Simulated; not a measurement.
The seaborgium ion Sg4+, configuration [Hg] 5f14 6p4 6d4 (not the ground configuration). Method: Dirac Kohn-Sham, PBE, spin-unpolarised, spherical densities, point nucleus; open shells fill j = l - 1/2 first; computed with a radial shooting solver on a logarithmic mesh with Libxc functionals.

Normalised radial functions P(r) = r R(r) (large component), r in bohr:

r,5d5/2
0.001007,0.0000
0.001354,0.0001
0.001835,0.0002
0.002467,0.0004
0.003344,0.0010
0.004496,0.0022
0.006093,0.0050
0.008192,0.0110
0.0111,0.0240
0.01505,0.0505
0.02023,0.0995
0.02742,0.1874
0.03686,0.3177
0.04996,0.4806
0.06716,0.5949
0.09102,0.5220
0.1224,0.1394
0.1659,-0.4748
0.223,-0.8332
0.3022,-0.4366
0.4063,0.5679
0.5507,1.3634
0.7404,1.3028
1.003,0.7177
1.349,0.2445
1.828,0.0458
2.458,0.0045
3.331,0.0002
4.479,0.0000
6.07,0.0000

5d5/2: eigenvalue -228.50 eV, 2 radial nodes at r = 0.132, 0.347 bohr, <r> = 0.674 bohr, 90 % of the charge inside 0.975 bohr.

Timing: the calculation behind this took 0.23 s on one thread (processor not recorded).
